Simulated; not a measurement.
Values are calculated unless marked as measured or tabulated.
Species: neutral moscovium. Configuration: [Rn] 5f14 6d10 7s2 7p2.5 7d0.5 (fractional occupations, a model configuration).

Code: a radial shooting solver on a logarithmic mesh with Libxc functionals. Model: Dirac Kohn-Sham, PW91, spin-unpolarised, spherical densities, point nucleus; open shells are shared between the two j in proportion to 2j + 1.

Energy parts (hartree):
| part | energy |
|---|---|
| total | -51226.3051 |
| kinetic | 78340.9372 |
| electron-nucleus | -146803.1790 |
| Hartree | 17987.3242 |
| exchange-correlation | -751.3876 |

Orbitals (lengths in bohr, moments of r in powers of bohr; <r^-3> diverges for s and p1/2; r(90%) holds 90 % of the orbital's charge):
orbital      occ.  eigenvalue (hartree)  r(90%)   <r^-3>
1s1/2           2             -7651.812  0.0177        -
2s1/2           2             -1577.386  0.0615        -
2p1/2           2             -1527.343  0.0517        -
2p3/2           4             -1058.337  0.0706    82200
3s1/2           2             -425.0485   0.151        -
3p1/2           2             -403.3161   0.144        -
3p3/2           4             -289.2225   0.178    22650
3d3/2           4             -259.9076   0.157     4111
3d5/2           6             -241.3335   0.166     2666
4s1/2           2             -123.2373   0.312        -
4p1/2           2             -113.0625   0.310        -
4p3/2           4             -80.25737   0.373     6726
4d3/2           4             -65.91126   0.368     1201
4d5/2           6             -60.83900   0.384    748.8
4f5/2           6             -42.05169   0.365    205.5
4f7/2           8             -40.54630   0.372    185.0
5s1/2           2             -33.05070   0.602        -
5p1/2           2             -28.55630   0.616        -
5p3/2           4             -18.97929   0.739     1958
5d3/2           4             -12.86727   0.790    318.8
5d5/2           6             -11.55450   0.826    194.5
5f5/2           6              -4.28155   0.973    41.08
5f7/2           8              -3.99032   0.996    36.35
6s1/2           2              -6.59636    1.21        -
6p1/2           2              -4.94215    1.29        -
6p3/2           4              -2.80771    1.62    408.2
6d3/2           4              -0.97656    2.09    45.77
6d5/2           6              -0.79543    2.25    26.12
7s1/2           2              -0.76581    2.93        -
7p1/2    0.833333              -0.39502    3.61        -
7p3/2     1.66667              -0.18567    5.12    33.38
7d3/2         0.2              -0.01642    19.4   0.1740
7d5/2         0.3              -0.01577    20.1  0.09303

The highest occupied level is 7d5/2 at -0.429 eV. The density falls to 0.001 e/bohr^3 at r = 4.72 bohr. Summed over all electrons, <r^2> = 182.7 bohr^2, which gives a Langevin (diamagnetic) susceptibility term of -145 x 10^-6 cm^3/mol.

The calculation behind this took 0.45 s on one thread (processor not recorded).
